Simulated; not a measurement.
The numbers below are computed, except where a source is named.
Effect of the nuclear size on neutral radon, [Rn]. Code: a radial shooting solver on a logarithmic mesh with Libxc functionals. Model: Dirac Kohn-Sham, BLYP, spin-unpolarised, spherical densities, finite nucleus; Fermi nuclear charge, rms radius 5.6915 fm. The rms radius is varied about that value; shifts are against it.

| rms radius (fm) | total energy shift (eV) | density at nucleus (e/bohr^3) | 1s1/2 shift (meV) | 2s1/2 shift (meV) | 5s1/2 shift (meV) | 5p1/2 shift (meV) | 6s1/2 shift (meV) | 6p1/2 shift (meV) | 6p3/2 shift (meV) |
|---|---|---|---|---|---|---|---|---|---|
| 4.8833 | -53.6 | 4.051e+06 | -21100 | -3340 | -45.4 | -0.255 | -6.88 | 0.156 | 0.463 |
| 5.3443 | -23.5 | 3.878e+06 | -9270 | -1470 | -20.0 | -0.114 | -3.02 | 0.068 | 0.204 |
| 5.6915 | 0 | 3.761e+06 | 0.000 | 0.000 | 0.000 | 0.000 | 0.000 | 0.000 | 0.000 |
| 6.0102 | 22.3 | 3.663e+06 | 8780 | 1390 | 18.9 | 0.110 | 2.86 | -0.064 | -0.193 |
| 6.3005 | 43.1 | 3.58e+06 | 17000 | 2690 | 36.5 | 0.216 | 5.53 | -0.124 | -0.373 |

Slopes of the eigenvalues against <r^2> in GHz/fm^2, as finite differences over the two radii next to the reference (eigenvalue slopes, not the field-shift constants of lines): 1s1/2 577000, 2s1/2 91300, 5s1/2 1240, 5p1/2 7.16, 6s1/2 188, 6p1/2 -4.24, 6p3/2 -12.7.

Cost: 5 timed runs behind this took 0.17 s of wall time each, on one thread (processor not recorded).
